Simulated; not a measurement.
Values are calculated unless marked as measured or tabulated.
Species: the neptunium ion Np71+. Configuration: [Ar] 3d2 4p2 (not the ground configuration).

Level of theory: Dirac Kohn-Sham, AM05, spin-unpolarised, spherical densities, finite nucleus; open shells fill j = l - 1/2 first; Fermi nuclear charge, rms radius 5.7436 fm (a radial shooting solver on a logarithmic mesh with Libxc functionals).

Energy parts (eV):
| part | energy |
|---|---|
| total | -626101.10 |
| kinetic | 802673.50 |
| electron-nucleus | -1490396.61 |
| Hartree | 68592.95 |
| exchange-correlation | -6970.94 |

Orbitals (lengths in bohr, moments of r in powers of bohr):
orbital,occ.,eigenvalue (eV),<1/r>
1s1/2,2,-124438.6,124.8
2s1/2,2,-27918.31,31.82
2p1/2,2,-27204.71,31.76
2p3/2,4,-23125.93,23.22
3s1/2,2,-10678.94,12.22
3p1/2,2,-10395.81,12.13
3p3/2,4,-9334.177,9.815
3d3/2,2,-8947.676,9.675
3d5/2,0,-8721.303,9.212
4s1/2,0,-5500.195,6.166
4p1/2,2,-5375.314,6.114
4p3/2,0,-4973.689,5.236
4d3/2,0,-4805.892,5.151
4d5/2,0,-4717.721,4.970

The highest occupied level is 4p1/2 at -5375.3 eV. The configuration is held as typed, so some empty levels lie below it. The density falls to 0.001 e/bohr^3 at r = 0.65 bohr. The electron density at the nucleus is 6.699e+06 e/bohr^3.

Run time: the run behind this took 0.1 s of wall time on one thread (processor not recorded).
